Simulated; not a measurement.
`C=C(F)[SiH2]S` + `FC(F)[SiH3]` → `[SiH3][SiH2]S` + `C=C(F)C(F)F`  (formal exchange of groups at the Si–C bond)

Computed with an electronic-structure code on PBE0-D4/def2-TZVP structures; ΔE is electronic, products minus reactants. CCSD(T)/CBS adds triple-zeta CCSD(T) − MP2 to the extrapolated MP2 energy (def2 sets, frozen cores). Functionals use def2-TZVPP. HSE06 is defined as in plane-wave codes. One conformer a species, not always the lowest.

```json
{"level": "LDA (SPW92)", "ΔE (kcal/mol)": "-7.4", "difference from CCSD(T)/CBS": "-4.1"}
{"level": "revPBE-D4", "ΔE (kcal/mol)": "-4.4", "difference from CCSD(T)/CBS": "-1.1"}
{"level": "HSE06-D4", "ΔE (kcal/mol)": "-6.1", "difference from CCSD(T)/CBS": "-2.8"}
{"level": "BHLYP-D4", "ΔE (kcal/mol)": "-3.7", "difference from CCSD(T)/CBS": "-0.4"}
{"level": "ωB97M-V", "ΔE (kcal/mol)": "-2.5", "difference from CCSD(T)/CBS": "0.8"}
{"level": "PBE-QIDH", "ΔE (kcal/mol)": "-5.6", "difference from CCSD(T)/CBS": "-2.3"}
{"level": "BLYP", "ΔE (kcal/mol)": "-1.5", "difference from CCSD(T)/CBS": "1.8"}
{"level": "LC-ωPBE", "ΔE (kcal/mol)": "-5.0", "difference from CCSD(T)/CBS": "-1.7"}
{"level": "MP2/def2-QZVPP", "ΔE (kcal/mol)": "-2.4", "difference from CCSD(T)/CBS": "0.9"}
{"level": "HF/CBS(def2)", "ΔE (kcal/mol)": "-3.7", "difference from CCSD(T)/CBS": "-0.4"}
{"level": "CCSD(T)/CBS", "ΔE (kcal/mol)": "-3.3", "difference from CCSD(T)/CBS": "0"}
```

Largest T1 diagnostic among the species: 0.012.

From BLYP to BHLYP (50 % exact exchange), in def2-TZVPP and without D4, ΔE moves by −2.1 kcal/mol. At CCSD(T), def2-SVP lies −4.6 kcal/mol from the extrapolated value and def2-TZVPP −1.0 kcal/mol.

CCSD(T)/CBS has its own doubt, a few kJ/mol and more with outer-core shells, so smaller differences from it don't rank the levels.

Wall times of runs on species here (8 to 10 atoms): revPBE-D4/def2-TZVPP single point (4 runs), 0.75 to 2.4 s each; PBE-D4/def2-TZVPP single point (4 runs), 0.95 to 2.9 s each; BHLYP-D4/def2-TZVPP single point (4 runs), 1.1 to 3.2 s each; wB97M-V/def2-TZVPP single point (4 runs), 3.6 to 14 s each; PBE0-D4/def2-TZVP relaxation (4 runs), 11 to 23 s each; PBE0-D4/def2-TZVP vibrational analysis (4 runs), 54 s to 1.8 min each. They ran on 2 to 4 threads of various AMD EPYC and Arm Neoverse processors. The hosts were shared, so the times are rough. The program was a development build.
